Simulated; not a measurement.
Results of a calculation; reference values are marked as such.
Species: Bk52+. Configuration: [Kr] 4d8 7p1 (not the ground configuration). Code: a radial shooting solver on a logarithmic mesh with Libxc functionals. Model: Dirac Kohn-Sham, BLYP, spin-unpolarised, spherical densities, finite nucleus; open shells fill j = l - 1/2 first; Fermi nuclear charge, rms radius 5.82 fm (estimated from 0.836 A^(1/3) + 0.57 fm).

Unscreened Slater integrals over Kohn-Sham orbitals (eV). Large and small components are both included. Empty in this configuration: 7p3/2.

F0(7p1/2,7p1/2): 22.682
F0(7p1/2,4d5/2): 30.844
G3(7p1/2,4d5/2): 1.3226
F0(7p1/2,4d3/2): 30.953
G1(7p1/2,4d3/2): 1.1289
F0(7p1/2,4p3/2): 30.783
G2(7p1/2,4p3/2): 1.2474
F0(7p1/2,7p3/2): 21.708
G2(7p1/2,7p3/2): 11.176
F0(4d5/2,4d5/2): 82.825
F2(4d5/2,4d5/2): 41.969
F4(4d5/2,4d5/2): 28.593
F0(4d5/2,4d3/2): 83.927
F2(4d5/2,4d3/2): 42.379
G2(4d5/2,4d3/2): 41.947
G4(4d5/2,4d3/2): 28.597
F0(4d5/2,4p3/2): 81.985
F2(4d5/2,4p3/2): 41.597
G1(4d5/2,4p3/2): 50.959
G3(4d5/2,4p3/2): 32.831
F0(4d5/2,7p3/2): 27.657
F2(4d5/2,7p3/2): 4.7614
G1(4d5/2,7p3/2): 0.82227
G3(4d5/2,7p3/2): 0.94889
F0(4d3/2,4d3/2): 85.098
F2(4d3/2,4d3/2): 42.912
F0(4d3/2,4p3/2): 83.033
F2(4d3/2,4p3/2): 41.868
G1(4d3/2,4p3/2): 50.257
G3(4d3/2,4p3/2): 32.527
F0(4d3/2,7p3/2): 27.734
F2(4d3/2,7p3/2): 4.6688
G1(4d3/2,7p3/2): 0.83267
G3(4d3/2,7p3/2): 0.94382
F0(4p3/2,4p3/2): 81.454
F2(4p3/2,4p3/2): 42.000
F0(4p3/2,7p3/2): 27.614
F2(4p3/2,7p3/2): 4.8179
G0(4p3/2,7p3/2): 0.64766
G2(4p3/2,7p3/2): 0.93040
F0(7p3/2,7p3/2): 20.945
F2(7p3/2,7p3/2): 11.897

Time and hardware: the run behind this took 0.14 s of wall time on one thread (processor not recorded).
